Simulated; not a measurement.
Reactions of BFH$_{5}$NOSi, SMILES `NBO[SiH2]F`.

Gas-phase electronic energies from the program, PBE0-D4/def2-TZVP geometries. CCSD(T)/CBS is the MP2 limit (def2-TZVPP, def2-QZVPP) plus CCSD(T) − MP2 in def2-TZVPP, frozen cores. This one scheme is used for every species. DFT in def2-TZVPP. For Br, Ge, Se outer-core shells are correlated without core-valence functions, which leaves a few kJ/mol of doubt a bond. Scalar relativity is left out up to krypton. One conformer a species, not always the lowest.

| reaction | CCSD(T)/CBS(def2) (eV) |
| --- | --- |
| `NBO[SiH2]F` + H₂O → `O[SiH2]F` + `NBO` | 0.06 |
| `NBO[SiH2]F` + `NCOCO` → `OCO[SiH2]F` + `NBOCN` | 0.11 |
| `NBO[SiH2]F` + `[CH3][AlH][O][SiH](F)F` → `F[SiH2]O[SiH](F)F` + `[CH3][AlH][O]BN` | 0.16 |
| `NBO[SiH2]F` + `[SiH3][Se][GeH3]` → `NB[Se][SiH3]` + `F[SiH2][O][GeH3]` | 0.85 |
| `NBO[SiH2]F` + `N[SiH](F)Cl` → `BO[SiH2]F` + `N[Si](N)(F)Cl` | ? |
| `NBO[SiH2]F` + H₂Se → `NB[SeH]` + `O[SiH2]F` | 0.57 |
| `NBO[SiH2]F` + `F[SiH](F)Br` → `NBBr` + `F[SiH2]O[SiH](F)F` | -0.08 |
| `NBO[SiH2]F` + BH₃ → `BBN` + `O[SiH2]F` | ? |
| `NBO[SiH2]F` + `OC[SiH2]F` → `NBOC[SiH2]F` + `O[SiH2]F` | ? |
| `NBO[SiH2]F` + `BC(=C)S` → `BC(=C)S[SiH2]F` + `NBO` | 0.57 |

Q: Fill in the missing values. (An estimate is asked.)

A: The calculation gave: `NBO[SiH2]F` + `N[SiH](F)Cl` → `BO[SiH2]F` + `N[Si](N)(F)Cl`: +0.53 eV; `NBO[SiH2]F` + BH₃ → `BBN` + `O[SiH2]F`: +1.41 eV; `NBO[SiH2]F` + `OC[SiH2]F` → `NBOC[SiH2]F` + `O[SiH2]F`: 0.00 eV.

Largest T1 diagnostic: 0.013, for `BO[SiH2]F`.

Wall-clock times of runs on species here (3 to 13 atoms): PBE0-D4/def2-TZVPP single point (26 runs), 0.2 to 4.6 s each on 2 to 4 threads, plus one NVIDIA H100 GPU for one of the runs; PBE0-D4/def2-TZVP vibrational analysis (18 runs), 0.8 s to 2.3 min each on 2 to 4 threads. They ran on various AMD EPYC, Arm Neoverse and Intel Xeon processors (where recorded). Some hosts and some GPUs were shared with other jobs. The program was a development build.
